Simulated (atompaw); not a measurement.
# Pseudopotential generation for Cl (Z = 17): PAW (atompaw), PBE, non-relativistic.

atompaw 4.2.0.5 input, output lines left out:

```
Cl 17
GGA-PBE loggrid 1500 logderivrange -4 5 226
3 3 0 0 0 0
3 1 5
0 0 0
c
c
v
c
v
1
1.65 1.55 1.20 1.50
y
-1.2
n
y
-0.2
n
custom rrkj vanderbiltortho sinc
2 0 troulliermartins
1.65
1.25
1.65
1.65
```

All-electron outer shells of the reference configuration (PBE, non-relativistic, ld1.x):

| shell | level (eV) | outermost node (bohr) | outermost maximum (bohr) |
| --- | --- | --- | --- |
| 2p | -191.57 | – | 0.30 |
| 3s | -20.53 | 0.56 | 1.29 |
| 3p | -8.61 | 0.53 | 1.43 |

Q: Does this generation succeed?

A: No. atompaw 4.2.0.5 stopped with "atompaw: The overlap operator has at least one negative eigenvalue!": the overlap operator built from these waves and projectors is not positive definite.

Time and hardware: the atompaw run behind this lasted 0.33 s of wall time on one thread (processor not recorded).
